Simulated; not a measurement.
Reactions of `NB(N)Br`.

Isolated molecules relaxed with PBE0-D4/def2-TZVP; ΔE leaves out vibrations. CCSD(T)/CBS adds triple-zeta CCSD(T) − MP2 to the extrapolated MP2 energy (def2 sets, frozen cores). This one scheme is used for every species, atoms too. Functionals use def2-TZVPP. Open shells (•) are unrestricted, without spin–orbit coupling. Spin–orbit coupling would lower the free atoms: a little for B; clearly for Br. def2 core potentials past Kr. Bonds to Br, Sn are less sure, by a few kJ/mol each and by 10 to 20 or more in all where they break to atoms, as the def2 sets lack core-valence functions. Scalar relativity is left out up to krypton. One conformer a species, not always the lowest. Close contacts that the SMILES don't draw, and that count in the energies: Br···Al 2.72 Å in `[OH][AlH][CH2]Br`.

```tsv
reaction	CCSD(T)/CBS(def2) (kJ/mol)
`NB(N)Br` + `CO[CH2][AlH][OH]` → `COB(N)N` + `[OH][AlH][CH2]Br`	-77
`NB(N)Br` → B• + Br• + 4 H• + 2 N•	?
`NB(N)Br` + H–F → `NB(F)Br` + NH₃	-35
`NB(N)Br` + `[SiH3]OBCl` → `NB(Br)O[SiH3]` + `NBCl`	-26
`NB(N)Br` + `BrBBr` → `NB(Br)Br` + `NBBr`	-40
`NB(N)Br` + HCl → `NB(N)Cl` + HBr	?
`NB(N)Br` + `C[O][Sn][NH2]` → `COB(N)Br` + `[NH2][Sn][NH2]`	5
`NB(N)Br` + NH₃ → `NB(N)N` + HBr	18
`NB(N)Br` → `N[B]N`• + Br•	?
```

Question: Fill in the missing values. (Estimate.)

Answer: The calculation gave: `NB(N)Br` → B• + Br• + 4 H• + 2 N•: +2952.6 kJ/mol; `NB(N)Br` + HCl → `NB(N)Cl` + HBr: -4.6 kJ/mol; `NB(N)Br` → `N[B]N`• + Br•: +475.2 kJ/mol.

Largest T1 diagnostic: 0.017, for `C[O][Sn][NH2]`.

Wall-clock times of runs on species here (2 to 12 atoms): PBE0-D4/def2-TZVPP single point (21 runs), 0.15 to 4.9 s each; PBE0-D4/def2-TZVP vibrational analysis (18 runs), 1.2 s to 3.4 min each. They ran on 2 to 4 threads of various AMD EPYC, Arm Neoverse and Intel Xeon processors (where recorded). Some hosts were shared, and the program was a development build.
